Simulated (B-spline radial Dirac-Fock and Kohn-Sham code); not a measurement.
## Magnetic form factor of the 5d shell of No²⁵⁺

System: nobelium as No²⁵⁺, configuration [Xe] 4f14 5d9.

Level of theory: configuration-average Dirac-Fock orbitals; an atomic code on a B-spline grid. ⟨j_K⟩ is the integral of the 5d radial density with the spherical Bessel function j_K(4πsr), s = sin θ/λ.

```csv
s (Å⁻¹),⟨j0⟩,⟨j2⟩,⟨j4⟩
0,1.0000,0.0000,0.0000
0.05,0.9913,0.0035,0.0000
0.06,0.9875,0.0050,0.0000
0.07,0.9830,0.0068,0.0000
0.09,0.9720,0.0111,0.0000
0.11,0.9584,0.0165,0.0001
0.14,0.9334,0.0263,0.0002
0.17,0.9031,0.0380,0.0005
0.21,0.8554,0.0562,0.0012
0.27,0.7707,0.0875,0.0031
0.33,0.6746,0.1212,0.0064
0.41,0.5377,0.1652,0.0138
0.52,0.3530,0.2142,0.0302
0.64,0.1822,0.2417,0.0550
0.8,0.0327,0.2302,0.0923
1,-0.0315,0.1605,0.1273
1.25,-0.0032,0.0587,0.1300
1.56,0.0478,-0.0060,0.0822
```

Radial moments of the shell: ⟨r²⟩ = 0.4743, ⟨r⁴⟩ = 0.3150, ⟨r⁶⟩ = 0.2693 in powers of bohr.

Values without a named source are computed, but for edge energies of neutral atoms, which are taken from tables.
